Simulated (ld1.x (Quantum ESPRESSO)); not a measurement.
**An all-electron radial function and its pseudo partner (Rn (Z = 86))**

Columns: radius, all-electron u(r) and pseudo u(r) of the 6p shell (level -24.95 eV) of radon in the configuration [Xe] 4f14 5d10 6s2 6p4; PBE, scalar-relativistic, TM scheme, ld1.x (Quantum ESPRESSO) 7.5.

| r (bohr) | all-electron | pseudo |
| --- | --- | --- |
| 0.098 | -0.1512 | 0.0024 |
| 0.195 | 0.0363 | 0.0095 |
| 0.292 | 0.2568 | 0.0214 |
| 0.390 | 0.1199 | 0.0387 |
| 0.488 | -0.1371 | 0.0614 |
| 0.585 | -0.3257 | 0.0897 |
| 0.682 | -0.3954 | 0.1242 |
| 0.780 | -0.3580 | 0.1658 |
| 0.878 | -0.2473 | 0.2143 |
| 0.975 | -0.0992 | 0.2692 |
| 1.072 | 0.0610 | 0.3304 |
| 1.170 | 0.2179 | 0.3975 |
| 1.268 | 0.3593 | 0.4678 |
| 1.365 | 0.4792 | 0.5377 |
| 1.463 | 0.5781 | 0.6051 |
| 1.560 | 0.6546 | 0.6647 |
| 1.658 | 0.7116 | 0.7143 |
| 1.755 | 0.7501 | 0.7505 |
| 1.852 | 0.7729 | 0.7730 |
| 1.950 | 0.7826 | 0.7826 |
| 2.047 | 0.7808 | 0.7808 |
| 2.145 | 0.7698 | 0.7698 |
| 2.242 | 0.7517 | 0.7517 |
| 2.340 | 0.7274 | 0.7274 |
| 2.438 | 0.6988 | 0.6988 |
| 2.535 | 0.6674 | 0.6674 |

Problem. How many radial nodes do the two functions have?

Solution. The all-electron 6p function has n − l − 1 = 4 (the table is too coarse to show those close to the nucleus); the pseudo-wave has 0, since the states of the same l below it are removed with the core.

Problem. At about which radius was the pseudo-wave matched?

Solution. 1.95 bohr. The columns agree to 0.0005 from 1.75 bohr on; several derivatives are matched, so the curves merge somewhat inside the radius.

Problem. Where does each function peak?

Solution. Outermost all-electron maximum near 1.95 bohr, pseudo maximum near 1.95 bohr (to the table’s step).

Problem. Is the pseudo-wave norm-conserving?

Solution. Yes: the TM scheme keeps the norm inside the radius equal to the all-electron one, which fixes the energy derivative of the logarithmic derivative at the level.

The calculation behind this took 1.8 s of wall time on one thread (processor not recorded).
